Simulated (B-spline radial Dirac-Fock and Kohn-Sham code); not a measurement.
## Fm³⁺: N5-O23O23 lines in intermediate coupling

System: fermium as Fm³⁺, [Rn] 5f9 6d2 (not the ground configuration).

Level of theory: Dirac-Fock ΔSCF + Breit + QED; a radial finite-basis atomic code. The two-hole levels come from diagonalising the Coulomb interaction among the jj configurations; intensities are independent-particle Coulomb rates. Kinetic energies are from the vacuum level. Electron correlation is not included. Open outer shells are spectators and are not coupled to the holes.

```
kinetic energy (eV)  J  leading jj holes (weight)  leading LS term (weight)  intensity (%)
              181.4  0                O2O2 (1.00)                ³P0 (0.64)            7.2
              279.6  2                O2O3 (1.00)                ¹D2 (0.69)           68.9
              282.7  1                O2O3 (1.00)                ³P1 (1.00)            2.9
              372.0  0                O3O3 (1.00)                ¹S0 (0.64)            2.0
              378.2  2                O3O3 (1.00)                ³P2 (0.69)           19.1
```

The strongest line, by its leading LS label ¹D2, lies at 279.6 eV. The mean weight of the leading component is 1.00 in jj and 0.73 in LS coupling, so jj labels describe these levels better.

Values without a named source are computed, but for edge energies of neutral atoms, which are taken from tables.
